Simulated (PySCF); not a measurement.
An unknown is described by computed data only.

Formula: C7H7N.

- Dipole: 1.86 D [B97-2/pcSseg-2]
- Rotational structure: rotational constants A, B, C: 5.389, 1.640, 1.257 GHz [PBE0-D3(BJ)/def2-TZVP]
- 13C NMR: chemical shifts (computed TMS as zero) by class: 163.5 (1 C), 157.6 (1 C), 145.0 (1 C), 142.9 (1 C), 129.0 (1 C), 127.7 (1 C), 127.5 (1 C) ppm [GIAO B97-2/pcSseg-2]
- 1H NMR: chemical shifts (computed TMS as zero) by class: 8.88 (1 H), 7.78 (1 H), 7.28 (1 H), 7.22 (1 H), 7.17 (1 H), 7.01 (1 H), 5.72 (1 H) ppm [GIAO B97-2/pcSseg-2]
- NMR, other nuclei: isotropic shieldings of nuclei other than C and H, by class: -77 (1 N) ppm [GIAO B97-2/pcSseg-2]

The electronic properties come from PySCF, for the isolated species, density fitting. Levels stand in brackets. One conformer (not necessarily the lowest) at the PBE0-D3(BJ)/def2-TZVP geometry, without solvent, vibrations or thermal averaging. NMR classes are plain means over equivalent atoms (diastereotopic ones count apart unless rotation or inversion swaps them), as if these changed places fast.

Question: Propose a structure and show how it fits.

Answer: Numbering: `[CH2:1]=[CH:2][c:3]1[cH:4][cH:5][cH:6][cH:7][n:8]1`. Its formula, C7H7N, gives 5 degrees of unsaturation: 1 ring and 4 π bonds in the structure found (Kekulé form). 7 carbons fall into 7 classes; from least to most shielded: substituted aromatic carbon [C3] (163.5 ppm), aromatic CH next to a ring nitrogen [C7] (157.6 ppm), alkene CH carbon [C2] (145.0 ppm), aromatic CH carbon [C5] (142.9 ppm), aromatic CH carbon [C4] (129.0 ppm), terminal =CH2 carbon [C1] (127.7 ppm), aromatic CH carbon [C6] (127.5 ppm). Hydrogen classes from least to most shielded: 1 H on an aromatic CH next to a ring nitrogen, C7 (8.88 ppm), 1 H on an aromatic CH carbon, C5 (7.78 ppm), 1 H on a terminal =CH2 carbon, C1 (7.28 ppm), 1 H on an aromatic CH carbon, C6 (7.22 ppm), 1 H on an aromatic CH carbon, C4 (7.17 ppm), 1 H on an alkene CH carbon, C2 (7.01 ppm), 1 H on a terminal =CH2 carbon, C1 (5.72 ppm). The other shieldings belong to: -77 ppm, pyridine-type nitrogen [N8]. The optimised geometry has point group Cs and is an asymmetric top. Structure: `C=Cc1ccccn1`. Computed isomers that give other values at the same levels: `C=Cc1ccncc1` (13C chemical shifts (computed TMS as zero) by class: 158.8 (2 C), 150.1 (1 C), 145.6 (1 C), 125.8 (2 C), 123.7 (1 C) ppm). The assignments are read from this structure; whether some other isomer fits the data as well wasn't checked.

The values belong to the conformer `[CH2:1]=[CH:2][c:3]1[cH:4][cH:5][cH:6][cH:7][n:8]1`: C1–C2–C3–C4 180°.

Wall time of the runs with 15 atoms in the input: B97-2/pcSseg-2 NMR shielding (2 runs), 24 s to 1.7 min each; PBE0-D3(BJ)/def2-TZVP geometry optimisation, 1.8 min. They ran on 2 threads of AMD EPYC 9B45 or Intel Xeon at 2.5 GHz. This isn't a like-for-like benchmark. The hosts were shared with other jobs, which can slow a run.
